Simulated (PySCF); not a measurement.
Compound: C₆H₇F₃P (charge +1).
Geometry (PBE0-D3(BJ)/def2-SVP, Å), atoms numbered from 1 in this order:
```
atom  x, y, z in Å
F1    -1.7799   -0.5554   -1.6497
C2    -2.1536   -0.2102   -0.4228
F3    -2.8499   -1.2063    0.1051
F4    -2.9276    0.8623   -0.4998
C5    -0.9130    0.0872    0.4436
C6    -0.2123    1.3053   -0.0666
C7     1.0943    1.4383   -0.3301
P8     2.1882    0.0583   -0.1290
C9     1.2081   -1.3096    0.4278
C10   -0.1091   -1.1608    0.6202
H11   -1.3383    0.3469    1.4343
H12   -0.8564    2.1775   -0.2231
H13    1.5113    2.3830   -0.6908
H14    2.8609   -0.2430   -1.3353
H15    3.2353    0.3488    0.7756
H16    1.7049   -2.2694    0.5965
H17   -0.6791   -2.0356    0.9517
```

Level: CAM-B3LYP/def2-SVPD in PySCF, non-relativistic, on one gas-phase PBE0-D3(BJ)/def2-SVP geometry that isn't relaxed in the solvent. The solvent is an IEF-PCM continuum (Bondi radii, 1.10 Å for H, scaled by 1.2), and excitations are vertical TDDFT with non-equilibrium linear response and a frozen core. Specific hydrogen bonds and non-electrostatic terms are outside this model.

Gas-phase singlets (H = HOMO, L = LUMO):

| state | E (eV) | λ (nm) | f | leading configurations |
| --- | --- | --- | --- | --- |
| S1 | 6.371 | 195 | 0.002 | H→L+1 95% |
| S2 | 6.678 | 186 | 0.141 | H→L 78%, H-1→L+1 21% |
| S3 | 6.885 | 180 | 0.014 | H-1→L 95% |
| S4 | 7.306 | 170 | 0.000 | H-2→L 88% |
| S5 | 7.323 | 169 | 0.025 | H-2→L+1 88% |

Task: Give the list for cyclohexane (ε = 2.017), n² = 2.04.

Result: 
| state | E (eV) | λ (nm) | f | leading configurations | change by rank (eV) |
| --- | --- | --- | --- | --- | --- |
| S1 | 6.361 | 195 | 0.002 | H→L+1 95% | -0.010 |
| S2 | 6.663 | 186 | 0.248 | H→L 84%, H-1→L+1 15% | -0.015 |
| S3 | 6.894 | 180 | 0.017 | H-1→L 95% | +0.009 |
| S4 | 7.305 | 170 | 0.159 | H-2→L+1 71%, H-1→L+1 18% | -0.001 |
| S5 | 7.319 | 169 | 0.002 | H-2→L 88% | -0.004 |

Task: How do the frontier levels move from gas to cyclohexane?

Result: 
```csv
orbital,gas (eV),solvent (eV),change (eV),"Löwdin shares, gas","Löwdin shares, solvent"
LUMO+2,-3.53,-1.26,+2.27,"P8 35 %, H15 16 %, H14 15 %, C7 10 %","P8 31 %, H15 15 %, H14 13 %, C7 10 %"
LUMO+1,-4.80,-2.55,+2.25,"C10 19 %, C6 18 %, C9 16 %, C7 16 %","C10 19 %, C6 18 %, C9 17 %, C7 16 %"
LUMO,-4.87,-2.60,+2.27,"C6 17 %, P8 17 %, C10 17 %, C7 10 %","C6 17 %, P8 16 %, C10 16 %, C7 11 %"
HOMO,-14.44,-12.20,+2.24,"C7 18 %, C9 18 %, C6 12 %, C10 12 %","C9 18 %, C7 18 %, C10 12 %, C6 12 %"
HOMO-1,-14.90,-12.65,+2.25,"C9 22 %, C7 22 %, C10 19 %, C6 19 %","C7 22 %, C9 22 %, C10 19 %, C6 19 %"
HOMO-2,-16.08,-13.83,+2.25,"C6 14 %, C10 14 %, C7 12 %, C9 12 %","C6 13 %, C10 13 %, C7 12 %, C9 12 %"
HOMO-3,-16.64,-14.65,+1.99,"C5 21 %, F3 17 %, F4 17 %, C2 11 %","C5 22 %, F3 16 %, F4 15 %, C2 11 %"
```

The HOMO–LUMO gap goes from 9.57 to 9.60 eV.

On one thread of an Intel Xeon 6975P-C, on a shared host, this took 62 s and 1.3 GiB of memory at its peak. This is the whole response run at CAM-B3LYP/def2-SVPD in cyclohexane, SCF included.
